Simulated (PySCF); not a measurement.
Isomers of CH5NSi2. Isolated molecules, 0 K electronic values unless said otherwise. One relaxed conformer stands for each flexible species; it need not be the lowest. Strings in code marks are SMILES.

The T1 excitation (TDA) from two functionals at the same geometries (B3LYP-D3(BJ)/def2-TZVP), both in PySCF: PBE-D3(BJ)/def2-TZVP and B3LYP-D3(BJ)/def2-TZVP. B3LYP has the VWN-RPA correlation part, as in Gaussian. Excitations are Tamm–Dancoff values on a coarser integration grid. The basis has no diffuse functions, so Rydberg states are missing or too high.

```
species                                           B3LYP-D3(BJ)/def2-TZVP (eV)
------------------------------------------------  ---------------------------
`[SiH2]=CN=[SiH2]` (Si–C–N–Si torsion 180°)                              1.34
`C1=N[SiH2][SiH2]1`                                                      2.87
`C1=[SiH][SiH2]N1`                                                       1.87
`[SiH](=C=N)[SiH3]`                                                      2.12
`[SiH](=C)N=[SiH2]` (C–Si–N–Si torsion 32°)                              1.72
`C1N=[SiH][SiH2]1`                                                       2.48
`[SiH2]=[SiH]N=C` (C–N–Si–Si torsion 168°)                               1.53
`N[SiH]=C=[SiH2]`                                                        2.64
`[SiH2]1[SiH2]C1=N`                                                      2.03
`[SiH](/[SiH]=C)=N\[H]` (C–Si–Si–N torsion 180°)                         2.08
```

**Question.** What does PBE-D3(BJ)/def2-TZVP give for each?

**Answer.** 
- `[SiH2]=CN=[SiH2]` (Si–C–N–Si torsion 180°): 1.30
- `C1=N[SiH2][SiH2]1`: 2.73
- `C1=[SiH][SiH2]N1`: 1.88
- `[SiH](=C=N)[SiH3]`: 2.18
- `[SiH](=C)N=[SiH2]` (C–Si–N–Si torsion 32°): 1.41
- `C1N=[SiH][SiH2]1`: 2.30
- `[SiH2]=[SiH]N=C` (C–N–Si–Si torsion 168°): 1.50
- `N[SiH]=C=[SiH2]`: 2.56
- `[SiH2]1[SiH2]C1=N`: 1.86
- `[SiH](/[SiH]=C)=N\[H]` (C–Si–Si–N torsion 180°): 2.07
Over these rows, drawn at random from the members with no instability flagged (it was tested for open shells, ions and some series alone), PBE minus B3LYP-D3(BJ): mean -0.09 eV, from -0.31 eV to +0.06 eV.
